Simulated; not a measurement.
Excited configurations of the polonium ion Po+: one electron is placed in a higher orbital outside [Hg] 6p2. The ground configuration is [Hg] 6p3. Calculated with a radial shooting solver on a logarithmic mesh with Libxc functionals: Dirac Kohn-Sham, PBE, spin-unpolarised, spherical densities, point nucleus; open shells fill j = l - 1/2 first. Excitation = E - E(ground); binding = E(ion) - E, where the ion is the core of charge +2; n* = 2/sqrt(2 binding) in atomic units, and the quantum defect is n - n*.

\begin{tabular}{lrrrrrr}
outer orbital & excitation (eV) & binding (eV) & n* & quantum defect & eigenvalue (eV) & <r> (bohr) \\ \hline
5f5/2 & 12.023 & 3.706 & 3.832 & 1.168 & -2.496 & 7.813 \\
6d3/2 & 8.811 & 6.918 & 2.805 & 3.195 & -4.646 & 4.641 \\
6f5/2 & 13.117 & 2.612 & 4.565 & 1.435 & -1.902 & 13.00 \\
7s1/2 & 7.253 & 8.476 & 2.534 & 4.466 & -6.531 & 5.066 \\
7p1/2 & 9.209 & 6.520 & 2.889 & 4.111 & -4.995 & 6.128 \\
7d3/2 & 11.844 & 3.885 & 3.743 & 3.257 & -2.965 & 9.575 \\
7f5/2 & 13.864 & 1.865 & 5.402 & 1.598 & -1.438 & 19.81 \\
\end{tabular}

The Delta-SCF ionisation energy is 15.729 eV (NIST Atomic Spectra Database: 19 eV, semi-empirical). Self-interaction in the functional shifts the binding energies and quantum defects, so they are the method's values and not measured ones. Spin polarisation and multiplet splitting are left out, so open shells lie too high by an amount that depends on their filling.

Beside tabulated values, note that spin-unpolarised runs miss the spin-polarisation part of the exchange energy of open shells.

Timing: 9 timed runs behind this took 0.21 to 0.31 s of wall time each (median 0.23 s), on one thread (processor not recorded).
